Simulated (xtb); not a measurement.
[Re6Se8(H2O)6]2+ (charge 2, multiplicity 1), GFN2-xTB in xtb. The run did not converge; its last values are not results.

```
xtb start.xyz --ohess tight --gfn 2 --chrg 2 --uhf 0 --iterations 400

# start.xyz
32

Re     1.832889    -0.011579     0.102116
Re    -0.044994     1.866593     0.006163
Re    -0.126867    -0.011538     1.866568
Re    -1.886899    -0.009351    -0.078917
Re    -0.030645    -1.862877     0.010111
Re     0.052438    -0.011020    -1.852763
Se     1.650232     1.752820     1.868183
Se     1.812603     1.762472    -1.651901
Se     1.671214    -1.784484     1.862569
Se     1.829095    -1.773082    -1.697596
Se    -1.906092     1.772512     1.702463
Se    -1.715416     1.769016    -1.862269
Se    -1.897985    -1.799556     1.730849
Se    -1.755444    -1.803210    -1.855051
O      4.350293     0.078415     0.018538
H      4.848997    -0.751899     0.245061
H      4.831541     0.797281     0.354401
O      0.231609     4.353556     0.001667
H     -0.036709     4.838072     0.793507
H     -0.080361     4.841959    -0.757444
O     -0.003379     0.046552     4.363243
H     -0.220968    -0.780567     4.851194
H     -0.366376     0.764893     4.843377
O     -4.377622     0.052371    -0.091953
H     -4.876692    -0.772459    -0.299118
H     -4.861486     0.776283    -0.433879
O      0.202651    -4.345754     0.021467
H     -0.020388    -4.839787    -0.780177
H     -0.114197    -4.841908     0.768958
O      0.168511     0.114727    -4.355632
H      0.199301    -0.787068    -4.862737
H      0.657124     0.725929    -4.831937
```

The last lines of the output:

```
   ------------------------------------------------------------------------

   temp. (K)  partition function   enthalpy   heat capacity  entropy
                                   cal/mol     cal/K/mol   cal/K/mol   J/K/mol
 298.15  VIB  0.327E+24            27121.813    118.934    189.455
         ROT  0.546E+08              888.752      2.981     38.386
         INT  0.179E+32            28010.565    121.915    227.841
         TR   0.774E+29             1481.254      4.968     48.405
         TOT                       29491.8193   126.8833   276.2458  1155.8123

       T/K    H(0)-H(T)+PV         H(T)/Eh          T*S/Eh         G(T)/Eh
   ------------------------------------------------------------------------
    298.15    0.469982E-01    0.192108E+00    0.131253E+00    0.608551E-01
   ------------------------------------------------------------------------

         :::::::::::::::::::::::::::::::::::::::::::::::::::::
         ::                  THERMODYNAMIC                  ::
         :::::::::::::::::::::::::::::::::::::::::::::::::::::
         :: total free energy         -75.097421814468 Eh   ::
         ::.................................................::
         :: total energy              -75.158276950762 Eh   ::
         :: zero point energy           0.145110210427 Eh   ::
         :: G(RRHO) w/o ZPVE           -0.084255074133 Eh   ::
         :: G(RRHO) contrib.            0.060855136293 Eh   ::
         :::::::::::::::::::::::::::::::::::::::::::::::::::::
imag cut-off (cm-1) :    5.00
 found            4  significant imaginary frequencies
 writing imag mode distorted coords to xtbhess.xyz
 for further optimization.

optimized geometry written to: xtbopt.xyz

           -------------------------------------------------
          | TOTAL ENERGY              -75.158276950762 Eh   |
          | TOTAL ENTHALPY            -74.966168534638 Eh   |
          | TOTAL FREE ENERGY         -75.097421814468 Eh   |
          | GRADIENT NORM               0.002915091718 Eh/α |
          | HOMO-LUMO GAP               0.229932523133 eV   |
           -------------------------------------------------
########################################################################
[WARNING] Runtime exception occurred
-1- hessian_numhess: Hessian on incompletely optimized geometry!
########################################################################

------------------------------------------------------------------------
```
